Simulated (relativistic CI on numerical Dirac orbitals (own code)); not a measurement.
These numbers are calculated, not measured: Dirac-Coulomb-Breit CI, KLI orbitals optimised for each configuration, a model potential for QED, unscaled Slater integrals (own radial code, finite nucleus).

The strongest absorption lines from the ground level of an ion, among the configurations computed and to levels below about 2560 eV (vacuum wavelength in Å, gf): 7.0413 (0.85), 16.639 (0.85), 16.852 (1.2), 16.986 (0.35), 17.744 (0.0032), 18.025 (0.009), 18.591 (0.0052), 29.870 (0.018).

Q: Which ion is it?
A. Mt⁸⁸⁺
B. Pa⁷⁰⁺
C. Bk⁷⁶⁺
D. Lr⁸²⁺

A: C. Bk⁷⁶⁺ has 21 electrons and the ground level 3s²3p⁶3d³ ²D3/2; the strongest line goes to 3s²3p⁵3d⁴ ²F°5/2. The pattern of lines fixes the number of electrons, and along that sequence the line energies rise steadily with the charge (about as its square where n changes within one kind of shell, about linearly where n is kept but much faster in heavy ions where fine structure, which grows about as Z⁴, sets the gap, and irregularly where shells cross), which fixes Z. Configurations outside the model, such as inner-shell arrays, can give stronger lines. At this charge energies of transitions that change n are usually good to better than 1 %, and those within a shell (Δn = 0) to a few per cent.

LS names give the leading component of a level, which can be under half, so a name can repeat, a term be missing and a line seem to break the LS rules.

Time and hardware: the run behind this took 2 s (wall time) on one thread of Arm Neoverse N1. The host was shared with other jobs.
